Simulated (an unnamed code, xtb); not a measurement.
Final energies of [Al(Me)(OSiH3)]+ (drawn as [CH3][Al+][O][SiH3]), multiplicity 1 in kcal/mol relative to the start "every atom displaced at random, sigma 0.20 A", each level at its own relaxed geometry (xtb for GFN2-xTB, else the unnamed code in def2-TZVP; the unnamed code runs restricted). A few starts can't show that the lowest structure is among them.

The structure taken as zero, at B3LYP (VWN5)/def2-TZVP:

```xyz
10

Al    -0.3984     0.3275     0.5287
C     -1.4331     1.1797     1.8952
H     -2.0153     0.4267     2.4299
H     -2.1064     1.9071     1.4375
H     -0.7631     1.6878     2.5916
O      0.4766    -0.3929    -0.6277
Si     1.3938    -1.1473    -1.8435
H      0.5304    -1.2014    -3.0350
H      1.7333    -2.4852    -1.3312
H      2.5822    -0.3019    -2.0456
```
Charge +1, spin multiplicity 1.

Some of these ends are very flat (a mode under 20 cm⁻¹), so their symmetry is not resolved and earns no star.

```
start                                                                                                        ends at B3LYP (VWN5) as  GFN2-xTB   PBE  B3LYP (VWN5)
--------------------------------------------  --------------------------------------------------------------------------------------  --------  ----  ------------
positions of Al1 and O6 exchanged             lost Al–C, O–Si; formed Al–Si, C–O (bonds: 1 Al–O, 1 Al–Si, 3 C–H, 1 C–O, 3 H–Si) (C3)      25.2  33.8          37.6
every atom displaced at random, sigma 0.20 A                                                                         same bonds (C3)       0.0   0.0           0.0
```
